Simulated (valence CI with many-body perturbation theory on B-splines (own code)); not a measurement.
**Forbidden lines of Og78+**

Calculated by configuration interaction combined with many-body perturbation theory (CI+MBPT): four valence electrons over a frozen Dirac-Fock core [Kr], radial functions for each j: 9 s, 9 p, 10 d, 8 f, 5 g, 3 h, 1 i, with the one-electron correlation potential Σ1, the two-electron term Σ2, the three-electron term Σ3, Breit, model QED; selected CI, second order for the rest (own B-spline code, finite nucleus).

The last digits are not significant, and no measured levels were compared; by estimate large intervals hold to a few tenths of a per cent, small ones and those within an open d or f shell to about a per cent. Only levels of the ground parity were solved; by the run's estimate the other parity begins above the list, which can be wrong where configurations are misplaced. The start configuration was taken from a lighter ion of the sequence.

Lines 1 to 5 of 5 in falling wavelength, among levels below 1788500 cm⁻¹, chosen from the decays that carry over 1 % of a level's rate. Wavelengths and rates use the calculated energies. Electric multipoles are in the length gauge, E1 and E2 with the static RPA response of the core. Weak lines are less certain than strong ones. Lines between different terms over intervals too small for the method are left out, as are lines whose strength nearly cancels. Branching is blank where the lifetime is uncertain.

Levels are named by their leading jj configuration (3d3/2^4 stands for four electrons in 3d with j = 3/2), which in mixed levels can hold well under half, so a name can repeat and another be missing.

| λ vac (nm) | Upper | Lower | Type | A (s⁻¹) | Branch % |
| --- | --- | --- | --- | --- | --- |
| 618.2 | (4d3/2^3 4d5/2) J=3 | (4d3/2^3 4d5/2) J=2 | M1 | 3.25e+01 |  |
| 231.3 | (4d3/2^3 4d5/2) J=3 | (4d3/2^3 4d5/2) J=4 | M1 | 4.81e+02 |  |
| 98.75 | (4d3/2^3 4d5/2) J=2 | (4d3/2^3 4d5/2) J=1 | M1 | 8.68e+03 | 2.9 |
| 6.241 | (4d3/2^3 4d5/2) J=1 | (4d3/2^4) J=0 | M1 | 9.04e+07 | 100.0 |
| 5.870 | (4d3/2^3 4d5/2) J=2 | (4d3/2^4) J=0 | E2 | 2.90e+05 | 97.1 |

Time and hardware: the run behind this took 85 s (wall time) on one thread of Intel Xeon Platinum 8259CL (Skylake/Cascade Lake). The host was shared with other jobs, which can slow a run.
